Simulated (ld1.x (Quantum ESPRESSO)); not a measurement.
**What one change does to a pseudopotential (Ac (Z = 89), TM)**

ld1.x (Quantum ESPRESSO) 7.5 input, shortened:

```
&input
   title='Ac', zed=89., rel=1, dft='PBESOL', iswitch=3,
   config='[Rn] 5f0 6d1 7s1.75 7p0.25'
 /
 &inputp
   pseudotype=2, tm=.true., lloc=2,
   nlcc=.false.
 /
4
7S  1  0   1.75   0.00  2.75  2.75  0.0
6P  2  1   6.00   0.00  2.20  2.20  0.0
5F  4  3   0.00   0.00  1.95  1.95  0.0
6D  3  2   1.00   0.00  3.90  3.90  0.0
 &test
   configts(1)='5f0 6p6 6d1 7s1.75 7p0.25'
 /
```

Occupied shells without a wave of their own: 7p. They enter only through the test configuration that unscreens the potential.

Change: core correction a·sin(br)/r model core inside 0.88 bohr (7p counted twice).

Cutoffs: the cutoffs (Ry, on a coarse ladder) from which the occupation-weighted sum of valence levels, in a spherical-Bessel basis at the reference potential, stays within 10 and 1 mRy of its value at 400 Ry; they do not see the model core or the augmentation charge, which bear on the density cutoff. Errors are all-electron minus pseudo energies relative to the spin-unpolarised reference configuration.

Question: What does the change do?

Answer: The potential gets neither clearly harder nor softer (35 Ry and 45 Ry → 35 Ry and 45 Ry); both files keep a bound ghost (s); of the 6 tests that both files solve, the error grows in 4 and shrinks in 0 by more than 15 % and 0.3 meV (median size 16.4 → 45.4 meV). In the changed file ld1.x takes every shell without a wave as core, so the model core holds the 7p electrons as well and exchange and correlation see them twice. This cancels in the reference configuration, but the file is broken for other ones, and its errors say nothing about a proper core correction. A model core, the more so a compact one, raises the density cutoff, which this test does not measure.

```csv
quantity,base,changed
"cutoff, loose",35 Ry,35 Ry
"cutoff, tight",45 Ry,45 Ry
bound ghosts,s,s
"tests counted (converged, no solver errors)",6 of 7,6 of 7
"error for 5f0 6p6 6d1 7s2 7p0, meV [ΔE -0.71 eV]",-7.8,-11
"error for 5f0 6p6 6d1 7s1 7p0, meV [ΔE 5.59 eV]",-20,-66
"error for 5f0 6p6 6d1 7s0 7p0, meV [ΔE 16.83 eV]",+13,-155
"error for 5f0 6p6 6d2 7s1 7p0, meV [ΔE 1.05 eV]",-22,-25
"error for 5f0 6p6 6d0 7s0 7p0, meV [ΔE 33.87 eV]",+21,-226
"error for 5f0 6p6 6d0 7s2 7p1, meV [ΔE 0.74 eV]",+6.8,-5.8
s: phases at 4.23 bohr within 0.05 rad from the reference energy up to (Ry; the scan ends near 5),n/a,n/a
p: phases at 4.23 bohr within 0.05 rad from the reference energy up to (Ry; the scan ends near 5),-0.0,-0.0
d: phases at 4.23 bohr within 0.05 rad from the reference energy up to (Ry; the scan ends near 5),1.0,1.0
f: phases at 4.23 bohr within 0.05 rad from the reference energy up to (Ry; the scan ends near 5),0.7,0.7
```

Base: The cutoffs count occupied waves only; the empty 5f level needs 60 Ry at the loose tolerance. Tests not counted: 5f1 6p6 6d0 7s2 7p0 (all-electron atom not converged, printed error +705 eV). ld1.x printed “convergence not achieved” for 4 of the counted tests; their residual had stalled under 1e-8, short of the target of 1e-14. Changed file: The cutoffs count occupied waves only; the empty 5f level needs 60 Ry at the loose tolerance. Tests not counted: 5f1 6p6 6d0 7s2 7p0 (all-electron atom not converged, printed error +698 eV). A true bound ghost makes a file unfit for plane-wave use even where its test errors are small: the radial tests pick states by their node count and pass the ghost by. Where a test does run into it, the solver fails or the error is huge.

Cost: of two timed runs behind this, the shorter needed 4.4 s of wall time and the longer 5.5 s, on one thread (processor not recorded).
